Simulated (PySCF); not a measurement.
Atom-mapped SMILES (the numbers label the heavy atoms): `[CH3:1][N+:2]([CH3:3])([CH3:4])[AlH2-:5][CH2:6][SiH3:7]` (H(Xn): hydrogen on atom n).

[PySCF 2.14.0 with density-fitted response routines: GIAO KT2/pcSseg-1 shieldings; coordinates at the PBE0-D3(BJ)/def2-SVP level; no solvent model; one computed conformer; fast rotation and ring inversion assumed for equivalent nuclei; no relativistic terms]

References, each an isolated molecule treated in the same way: 13C (183.22 ppm) and 1H (31.18 ppm) and 29Si (361.05 ppm) against TMS; 15N (264.30 ppm) vs NH3; AlH4- for 27Al (497.73 ppm).

```json
{"atoms": "Al5", "nucleus": "27Al", "count": "1", "δ (ppm)": "101.5"}
{"atoms": "H(Al5)", "nucleus": "1H", "count": "2", "δ (ppm)": "?"}
{"atoms": "C6", "nucleus": "13C", "count": "1", "δ (ppm)": "-17.4"}
{"atoms": "N2", "nucleus": "15N", "count": "1", "δ (ppm)": "52.3"}
{"atoms": "H(Si7)", "nucleus": "1H", "count": "3", "δ (ppm)": "4.18"}
{"atoms": "H(C1)/H(C3)/H(C4)", "nucleus": "1H", "count": "9", "δ (ppm)": "2.46"}
{"atoms": "Si7", "nucleus": "29Si", "count": "1", "δ (ppm)": "-71.0"}
{"atoms": "C1/C3/C4", "nucleus": "13C", "count": "3", "δ (ppm)": "?"}
{"atoms": "H(C6)", "nucleus": "1H", "count": "2", "δ (ppm)": "?"}
```

Problem. Complete the table.

Solution. 
- C1/C3/C4: 48.8 ppm, methyl carbon bonded to N; deshielded by the electronegative neighbour
- H(Al5): 4.23 ppm, hydrogen on an aluminium bonded to C, N
- H(C6): -0.82 ppm, hydrogen on an sp3 CH2 bonded to Al and Si; an electropositive neighbour shields it, as in TMS itself

Hydrides on Al or Ga are broadened by the quadrupolar metal nucleus. Shifts are as computed. Against solution values, carbons near 30 ppm lie about +2 ppm off and those near 130 ppm about -5 ppm. Of 1309 compounds with measured shifts, 239 miss one by over three times the rms of a fit or turn the order of signals round; such compounds aren't used in these exercises. Experimental scales use liquid or dissolved standards, which lie at an offset from isolated NH3 (liquid NH3: subtract about 20 ppm).

Run time: the KT2/pcSseg-1 NMR shielding run behind this (23 atoms in its input) took 1.7 min of wall time on one thread of Arm Neoverse N1, with a peak memory of 0.78 GiB. The host was shared, so the time is rough.
